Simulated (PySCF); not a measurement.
CH3BBrCl (SMILES CB(Cl)Br), singlet, at a GFN2-xTB geometry.

Here is a job for PySCF.
```python
from pyscf import gto, scf, dft

mol = gto.M(
    atom='''
B     0.13665215   -0.53736497    0.42774390
Cl   -1.36047693   -1.36999339    0.51807835
Br    0.24754370    1.01586347   -0.63916975
C     1.41721561   -1.02831261    1.20568347
H     1.78343790   -0.25435813    1.88233237
H     2.24076524   -1.22478535    0.51710341
H     1.25332076   -1.92948983    1.79135322
''',
    basis='def2-svpd',
    verbose=4,
    max_memory=1800,
)

mf = dft.RKS(mol)
mf.xc = 'camb3lyp'
mf = mf.density_fit(auxbasis='def2-universal-jkfit')
mf.kernel()
```

### Question
Predict the Mulliken (on the basis functions themselves) charges in atom order from DF-CAMB3LYP/def2-SVPD (PySCF).

### Answer
B1 0.41, Cl2 -0.33, Br3 -0.22, C4 0.57, H5 -0.11, H6 -0.11, H7 -0.21. The positive carbon and negative hydrogens are an artefact of Mulliken's partition with diffuse basis functions, not the methyl group's real polarity.

### Question
Give the HOMO-LUMO gap at the level DF-CAMB3LYP/def2-SVPD.

### Answer
9.47 eV

### Question
What is the computed HOMO energy (DF-CAMB3LYP/def2-SVPD)?

### Answer
-9.76 eV

### Question
Roughly what does it cost on one core?

### Answer
about 14 core-seconds (a rough figure).
